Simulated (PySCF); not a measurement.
Predicted microwave data (PBE0/pcSseg-1 in PySCF (dipole) on a GFN2-xTB geometry, gas phase) for one isomer of C5H9NO2:

| Property | Result |
| --- | --- |
| Rotational constants | A = 4074, B = 1595, C = 1495 MHz |
| Dipole components | \|μa\| = 3.47 D, \|μb\| = 0.57 D, \|μc\| = 1.51 D |
| Inertial defect | -102.86 u·Å² |
| κ | -0.92 |

Question: Which structure is it? (One computed conformer of each.)
A. `[CH3:1][O:2][CH2:3][CH2:4][O:5][CH2:6][C:7]#[N:8]` with C1–O2–C3–C4 -176°, O2–C3–C4–O5 -79°, C3–C4–O5–C6 76°, C4–O5–C6–C7 69°
B. `[CH3:1][C:2](=[O:3])[C@H:4]([CH3:5])[C:6]([NH2:7])=[O:8]` with C1–C2–C4–C5 22°, C2–C4–C6–N7 -68°, C4–C6–N7–H 173° and 16°
C. `[O:1]=[N+:2]([O-:3])[CH:4]1[CH2:5][CH2:6][CH2:7][CH2:8]1` with O1–N2–C4–C5 84°, N2–C4–C5–C6 -96°, C4–C5–C6–C7 -40°, C5–C6–C7–C8 42°, C6–C7–C8–C4 -27°

Answer: C. It is O=[N+]([O-])C1CCCC1, a near-prolate asymmetric top, point group C1. The candidates at the same level (rigid rotor, commonest isotopes):

```tsv
SMILES	A (MHz)	B (MHz)	C (MHz)	μa (D)	μb (D)	μc (D)	Δ (u·Å²)	point group	rotor
COCCOCC#N	3409	1149	990.5	4.36	1.18	1.48	-77.79	C1	asymmetric top
O=[N+]([O-])C1CCCC1	4074	1595	1495	3.47	0.57	1.51	-102.86	C1	near-prolate asymmetric top
CC(=O)[C@H](C)C(N)=O	2652	1876	1370	1.21	0.06	0.77	-91.13	C1	asymmetric top
```

`COCCOCC#N` has C 34 % too low; `CC(=O)[C@H](C)C(N)=O` has A 35 % too low. No structure here is proved a minimum.

Cost: 3 timed runs behind this (PBE0/pcSseg-1 NMR shielding; inputs of 17 atoms) took 29 to 58 s of wall time each, on one thread (processor not recorded).
